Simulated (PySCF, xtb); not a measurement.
C₃H₆OSi, SMILES O=C1CC[SiH2]1.

xtb 6.7.1 with GFN2-xTB at its own geometry gives an orbital gap of 2.50 eV and a dipole moment of 3.18 D.

Geometry optimised at ωB97X-D3(BJ)/def2-SVP. The structure was generated by enumeration, and PubChem lists no compound with its InChIKey, so it may never have been made.

Q: What does CAM-B3LYP/def2-TZVP (PySCF) give? (An estimate is asked for; the answer gives what the named calculation found.)

A: gap 7.76 eV (levels -8.00 and -0.24 eV), dipole 2.94 D.
